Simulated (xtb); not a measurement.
Cl₃Sn, charge +1, singlet, from a rough starting geometry (GFN-xTB shapes and energies of metal compounds can be far from the true ones).

xtb was given this input:
```
$ xtb mol.xyz --gfn 2 --chrg 1 --opt vtight --json

# file mol.xyz
4

Sn     0.06402735     0.01333200     0.01415765
Cl     2.22066339    -0.26897930    -0.45401572
Cl    -0.97806956    -0.97083516     1.79690704
Cl    -1.29232837     1.25833020    -1.38927502
```

Q: What does this run give for the total energy at the end of the optimisation, HOMO-LUMO gap?

A: 
```
Property                                           Value
-------------------------------------------  -----------
total energy at the end of the optimisation  -15.3997 Eh
HOMO-LUMO gap                                    2.24 eV
```
